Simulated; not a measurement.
## A barrier at the coupled-cluster level

Start structure (GeNH5, singlet), relaxed at PBE0-D4/def2-TZVP:

```csv
atom,x (Å),y (Å),z (Å)
Ge1,-0.4539,0.0511,0.5247
H2,0.0771,0.9716,1.6334
N3,0.7041,0.2090,-0.9002
H4,1.6602,-0.0293,-0.6732
H5,-1.8326,0.5168,0.0340
H6,-0.5847,-1.3842,1.0885
H7,0.4298,-0.3350,-1.7072
```

The step: GeNH₅ ([NH2][GeH3]) → GeNH₃ ([NH][GeH2]) + H₂; bonds formed: H2–H4; bonds broken: Ge1–H2, N3–H4. Basis: def2-TZVPP and def2-QZVPP; cores frozen in the correlated methods. Filled d shells of the heavier atoms are correlated. The def2 sets are not built for correlating such inner shells, so the correlated values are less sure here. Extrapolation: Hartree–Fock as exp(−7.88 √X), correlation as X^−2.97. Energies below are by CCSD(T) at an estimated basis limit (MP2 extrapolated from triple and quadruple zeta, plus CCSD(T) − MP2 in triple zeta).

(1) What are the electronic barrier and the energy of the step, from the start structure to the end structure? (Judge from chemistry; the value comes from the calculation.)

The T1 diagnostic stays at or below 0.018. The restricted Hartree–Fock reference is unstable towards an unrestricted one at one or more of these structures.

## Answers

(1) By the calculation: Barrier 90.43 kcal/mol; step energy 54.59 kcal/mol (uphill); reverse barrier, their difference, 35.83 kcal/mol. Barrier and step energy count from the start structure, the reverse barrier from the end structure.

The saddle point: One imaginary mode of 1643i cm⁻¹.
```json
{"pair": "H2–H4", "start (Å)": "2.97", "saddle (Å)": "0.96", "end (Å)": "0.75"}
{"pair": "Ge1–H2", "start (Å)": "1.54", "saddle (Å)": "1.91", "end (Å)": "3.40"}
{"pair": "N3–H4", "start (Å)": "1.01", "saddle (Å)": "1.62", "end (Å)": "3.83"}
```

Zero-point energy (harmonic, PBE0-D4): ZPE is 30.65 kcal/mol at the start and 25.96 kcal/mol at the saddle, so the barrier goes from 90.43 to 85.73 kcal/mol.

First-order rate constant out of the start structure at 498 K by transition-state theory, with harmonic vibrational free energies alone and no tunnelling: ΔA‡ = 86.22 kcal/mol, so k = (kB T/h) exp(−ΔA‡/kB T) ≈ 10^-25 s⁻¹ (an order of magnitude at best: rotation, the number of equivalent paths and anharmonicity are left out).

Labels in which every atom is bracketed show which atoms are joined, not bond orders.

For scale, one of the runs: CCSD(T)/def2-TZVPP, 149 basis functions, launched by `dft run in.yaml --threads 2 --pin off --events-out ev --progress --plain --max-ram 4352MiB`. Time: 24 s of wall clock on 2 CPU threads of an Arm Neoverse V1; the host was shared. Peak host memory: 0.95 GiB.
